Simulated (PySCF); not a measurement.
A species of formula C8H9F3 has this rotational fingerprint, computed with PySCF, PBE0-D3(BJ)/def2-SVP geometry optimisation, gas phase:

| Quantity | Value |
| --- | --- |
| Rotational constants | A = 2195, B = 785.2, C = 638.2 MHz |
| Dipole components | \|μa\| = 1.81 D, \|μb\| = 0.60 D, \|μc\| = 0.00 D |
| Inertial defect | -81.95 u·Å² |
| κ | -0.81 |

Question: Which candidate fits, each taken in the one conformer that was computed?
A. `[CH2:1]=[CH:2][CH:3]([CH:4]=[CH2:5])/[CH:6]=[CH:7]/[C:8]([F:9])([F:10])[F:11]` with C1–C2–C3–C4 -119°, C2–C3–C4–C5 122°, C2–C3–C6–C7 129°
B. `[F:1][C:2]([F:3])=[C:4]([F:5])[C@@H:6]1[CH2:7][C@H:8]2[CH2:9][CH2:10][C@@H:11]12` with C2–C4–C6–C7 -130°
C. `[F:1][C:2]([F:3])=[C:4]([F:5])[C@:6]12[CH2:7][CH2:8][C@H:9]([CH2:10]1)[CH2:11]2` with C2–C4–C6–C7 -1°
D. `FC(F)(F)C1=C[C@@H]2CC[C@H]1C2`
E. `[CH2:1]=[CH:2][CH:3]([CH:4]=[CH2:5])/[CH:6]=[CH:7]\[C:8]([F:9])([F:10])[F:11]` with C1–C2–C3–C4 132°, C2–C3–C4–C5 -130°, C2–C3–C6–C7 117°

Answer: C. It is FC(F)=C(F)[C@]12CC[C@H](C1)C2, an asymmetric top, point group Cs. The candidates at the same level (rigid rotor, commonest isotopes):

| SMILES | A (MHz) | B (MHz) | C (MHz) | μa (D) | μb (D) | μc (D) | Δ (u·Å²) | point group | rotor |
| --- | --- | --- | --- | --- | --- | --- | --- | --- | --- |
| C=CC(C=C)/C=C/C(F)(F)F | 1760 | 528.7 | 450.9 | 2.73 | 0.27 | 0.09 | -122.28 | C1 | asymmetric top |
| FC(F)=C(F)[C@]12CC[C@H](C1)C2 | 2195 | 785.2 | 638.2 | 1.81 | 0.60 | 0.00 | -81.95 | Cs | asymmetric top |
| FC(F)(F)C1=C[C@@H]2CC[C@H]1C2 | 2216 | 810.4 | 783.1 | 2.76 | 0.29 | 0.03 | -206.30 | C1 | near-prolate asymmetric top |
| FC(F)=C(F)[C@@H]1C[C@H]2CC[C@H]21 | 2367 | 624.0 | 564.4 | 1.78 | 0.56 | 0.27 | -127.92 | C1 | near-prolate asymmetric top |
| C=CC(C=C)/C=C\C(F)(F)F | 1523 | 749.6 | 615.8 | 1.71 | 0.00 | 1.52 | -185.47 | – | asymmetric top |

`FC(F)(F)C1=C[C@@H]2CC[C@H]1C2` has C 23 % too high; `FC(F)=C(F)[C@@H]1C[C@H]2CC[C@H]21` has B 21 % too low; `C=CC(C=C)/C=C/C(F)(F)F` has B 33 % too low; `C=CC(C=C)/C=C\C(F)(F)F` has A 31 % too low. In the right answer the mirror of this Cs structure is the ab plane, so μc vanishes by symmetry. No structure here is proved a minimum.

Cost: 5 timed runs behind this (PBE0-D3(BJ)/def2-SVP geometry optimisation; inputs of 20 atoms) needed 58 s to 6.8 min of wall time each (median 4.4 min), on 1 to 2 threads of various AMD EPYC and Intel Xeon processors (where recorded). Some hosts were shared, so the times are rough.
